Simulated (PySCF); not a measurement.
## Electron detachment from `[S-]c1ccc(-c2cccs2)o1` ([C8H5OS2]-)

Molecule: `[S-]c1ccc(-c2cccs2)o1` ([C8H5OS2]-). Optimised structure (Å), atoms numbered from 1:
```
S    -3.7736    0.7002    2.1050
C    -2.7349    0.2516    0.8633
C    -2.9602   -0.2557   -0.4299
C    -1.7105   -0.4521   -1.0408
C    -0.7493   -0.0668   -0.1228
C     0.6730   -0.0353   -0.1499
C     1.5456    0.3710    0.8539
C     2.9097    0.2684    0.4808
C     3.0976   -0.2090   -0.7909
S     1.5777   -0.5416   -1.5563
O    -1.3697    0.3548    1.0176
H    -3.9472   -0.4467   -0.8434
H    -1.5080   -0.8328   -2.0423
H     1.1784    0.7251    1.8165
H     3.7381    0.5417    1.1387
H     4.0295   -0.3847   -1.3250
```

These are calculated values, ωB97X-D3(BJ)/ma-def2-SVP in PySCF (grid level 2) at geometries from PBE0-D3(BJ)/def2-SVP. Thermal corrections: GFN2-xTB frequencies, unscaled, ideal gas at 298.15 K and 1 bar, quasi-RRHO entropy. These were taken at the GFN2-xTB minima.

Frontier levels of the parent: HOMO -2.68 eV, LUMO 3.86 eV.

Oxidation to the radical:
- Vertical detachment energy (electronic): 2.33 eV
- Adiabatic detachment energy (with zero-point energy): 2.30 eV
- Adiabatic, electronic part: 2.28 eV
- Vertical gap at the product's structure: 2.20 eV
- Inner reorganisation energy (four-point): 131 meV
- Relaxation of product / of parent: 42 / 89 meV
- ⟨S²⟩ of the product: 0.817
- Largest spin populations: S1 0.54, C3 0.28, C5 0.28, C7 0.15
- Largest changes of atomic charge: S1 0.44, C3 0.14, C5 0.13, C7 0.08
- Distances that move most (Å): S1–C2 1.680 → 1.651; C5–O11 1.365 → 1.344; C9–S10 1.734 → 1.714; C3–C4 1.405 → 1.391
- Potential in acetonitrile: 4.37 V absolute (solvation -232 → -30 kJ/mol)

Solvents are IEF-PCM continua (electrostatics only, gas-phase structures); absolute potentials refer to an electron at rest in vacuum.

Caveats: structures of the anions come from def2-SVP, which lacks diffuse functions; ma-def2-SVP is a small basis, whose errors can reach tens of kJ/mol.

Hardware: 1 thread of Intel Xeon @ 2.70GHz, shared with other jobs. Command: `OMP_NUM_THREADS=1 python redox_run.py task.json out`. Structures, frequencies and single points: 15 min.
